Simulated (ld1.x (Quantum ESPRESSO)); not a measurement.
**LDA (PZ) TM dataset for Cf (Z = 98), scalar-relativistic all-electron reference.**

| Item | Value |
| --- | --- |
| Element | californium |
| Generator | ld1.x (Quantum ESPRESSO) 7.5 |
| Type | norm-conserving Troullier–Martins (Kleinman–Bylander form) |
| Functional | LDA (PZ) |
| Relativity | scalar-relativistic |
| Frozen core | [Xe] 4f14 5d10 6s2 |
| Valence charge | 18 |
| Reference configuration | 5f10 6p6 6d0 7s1.75 7p0.25 |
| Partial waves | 7s (bound): rc 3.15 bohr; 6d (bound, empty): rc 3.25 bohr; 5f (bound): rc 1.10 bohr; 6p (bound): rc 2.10 bohr |
| Local potential | the p channel |
| Core correction | none |

Occupied shells without a wave of their own: 7p. They enter only through the test configuration that unscreens the potential.

Q: Does the generator finish with these settings?

A: No. ld1.x (Quantum ESPRESSO) 7.5 stopped with "run_pseudo: Errors in PS-KS equation": the pseudo-atom solver did not find the valence states with the expected number of nodes, which is the usual sign of a ghost state. Before that it printed "Warning: n=3, l=1 expected 1 nodes, found 0".

The calculation behind this lasted 1.2 s of wall time on one thread (processor not recorded).
